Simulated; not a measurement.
Values are calculated unless marked as measured or tabulated.
Db3+, configuration [Rn] 5f14 6d(up 1.25, down 0.75) (fractional occupations, a model configuration).

Level of theory: scalar-relativistic Kohn-Sham, BLYP, spin-polarised, spherical densities, point nucleus (a radial shooting solver on a logarithmic mesh with Libxc functionals).

Energy parts (eV):
total: -1075377.74
kinetic: 1366853.13
electron-nucleus: -2813556.28
Hartree: 387788.35
exchange-correlation: -16462.93

Orbitals (lengths in bohr, moments of r in powers of bohr; <r^-3> diverges for s and p1/2):
orbital  occ.  eigenvalue (eV)      <r>  <r^-3>
1s down     1        -162416.6  0.01100       -
1s up       1        -162416.6  0.01100       -
2s up       1        -32077.07  0.04617       -
2s down     1        -32077.06  0.04617       -
2p up       3        -25028.77  0.04521   85560
2p down     3        -25028.76  0.04521   85560
3s up       1        -8448.012   0.1199       -
3s down     1        -8448.009   0.1199       -
3p up       3        -6550.494   0.1279   21900
3p down     3        -6550.492   0.1279   21900
3d up       5        -5260.070   0.1173    2102
3d down     5        -5260.063   0.1173    2102
4s up       1        -2336.104   0.2566       -
4s down     1        -2336.096   0.2566       -
4p up       3        -1721.539   0.2836    6165
4p down     3        -1721.531   0.2836    6165
4d up       5        -1229.782   0.2928   552.5
4d down     5        -1229.773   0.2928   552.5
4f up       7        -748.8501   0.2806   128.8
4f down     7        -748.8418   0.2806   128.8
5s up       1        -580.8301   0.5141       -
5s down     1        -580.8097   0.5141       -
5p up       3        -380.9261   0.5894    1663
5p down     3        -380.9092   0.5894    1663
5d up       5        -208.1339   0.6746   127.4
5d down     5        -208.1175   0.6746   127.4
6s up       1        -111.4598    1.106       -
6s down     1        -111.3447    1.105       -
6p up       3         -63.6948    1.400   270.5
6p down     3         -63.4607    1.398   271.8
5f up       7         -50.4163   0.8965   18.06
5f down     7         -50.3546   0.8953   18.09
6d up    1.25         -27.4985    2.074   10.58
6d down  0.75         -27.1751    2.078   10.59

The highest occupied level is 6d down at -27.175 eV. Summed over all electrons, <r^2> = 50.50 bohr^2, which gives a Langevin (diamagnetic) susceptibility term of -40 x 10^-6 cm^3/mol. Spin moment in Bohr magnetons: 0.5.

The run behind this took 0.54 s of wall time on one thread (processor not recorded).
